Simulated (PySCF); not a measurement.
Isomers of C3H8Si. Gas-phase values, no solvent. One relaxed conformer stands for each flexible species; it need not be the lowest. Strings in code marks are SMILES.

The numbers are results of PBE0-D3(BJ)/def2-TZVP run with PySCF, not measurements. All candidates: neutral, multiplicity 1. Delta-SCF ions had no search for a lower state. Excitations are Tamm–Dancoff values on a coarser integration grid. The basis has no diffuse functions, so Rydberg states are missing or too high.

| Property | Value |
|---|---|
| dipole moment | 0.56 D |
| vertical ionisation energy (Delta-SCF) | 9.85 eV |
| T1 excitation (TDA) | 6.45 eV |

Which member has these values?
A. `C1C[SiH2]C1`
B. `[SiH3]C1CC1`
C. `C[C@@H]1C[SiH2]1`
D. `C/C=[SiH]/C`

A, `C1C[SiH2]C1`. The others give `C[C@@H]1C[SiH2]1`: 0.25 D, 8.73 eV, 4.74 eV; `C/C=[SiH]/C`: 1.22 D, 7.71 eV, 2.62 eV; `[SiH3]C1CC1`: 0.99 D, 10.37 eV, 7.57 eV
